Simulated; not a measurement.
Reactions of BH$_{6}$NOSi, SMILES `NB[SiH2]O`.

Gas-phase electronic energies from the program, PBE0-D4/def2-TZVP geometries. CCSD(T)/CBS adds triple-zeta CCSD(T) − MP2 to the extrapolated MP2 energy (def2 sets, frozen cores). This one scheme is used for every species. For Ga, Se outer-core shells are correlated without core-valence functions, which leaves a few kJ/mol of doubt a bond. Scalar relativity is left out up to krypton. Each species was taken in one conformer, which may not be the lowest. Close contacts that the SMILES don't draw, and that count in the energies: Ga···O 2.24 Å in `O[SiH2][CH2][GaH2]`; H···B 1.34 Å in `BB[SiH2]O`.

| reaction | CCSD/CBS(def2) (kJ/mol) |
| --- | --- |
| `NB[SiH2]O` + `[CH3][AlH][CH2][GaH2]` → `O[SiH2][CH2][GaH2]` + `[CH3][AlH][BH]N` | -4 |
| `NB[SiH2]O` + `O[SiH](O)O` → `O[SiH2]O[SiH](O)O` + `BN` | -161 |
| `NB[SiH2]O` + `O[SiH]1C=C1` → `O[SiH2]O[SiH]1C=C1` + `BN` | -154 |
| `NB[SiH2]O` + `CO[SiH](N)O[SiH3]` → `O[SiH2]BO[SiH3]` + `CO[SiH](N)N` | 78 |
| `NB[SiH2]O` + `C[SeH]` → `C[Se][SiH2]O` + `BN` | -93 |
| `NB[SiH2]O` + `B[O][AlH][BH2]` → `BB[SiH2]O` + `B[O][AlH][NH2]` | -4 |
| `NB[SiH2]O` + `OC1=CC1` → `B[SiH2]O` + `NC1=C(O)C1` | 204 |
| `NB[SiH2]O` + `C[SiH](O)CF` → `C[SiH](O)[SiH2]O` + `NBCF` | -31 |
| `NB[SiH2]O` + H–F → `O[SiH2]F` + `BN` | -183 |

Q: Give the CCSD(T)/CBS values in the same order. (Estimate.)

A: The calculation gave: -5, -159, -151, 78, -93, -16, 206, -31, -180 kJ/mol.

Largest T1 diagnostic: 0.014, for `B[O][AlH][BH2]`.

Wall-clock times of runs on species here (2 to 15 atoms): PBE0-D4/def2-TZVP relaxation (25 runs), 0.76 s to 4.3 min each on 2 to 4 threads, plus one NVIDIA H100 GPU for 5 of the runs; PBE0-D4/def2-TZVP vibrational analysis (18 runs), 1.2 s to 4.4 min each on 2 to 4 threads, plus one NVIDIA H100 GPU for 2 of the runs. They ran on various AMD EPYC, Arm Neoverse and Intel Xeon processors (where recorded). Some hosts and some GPUs were shared, and the program was a development build.
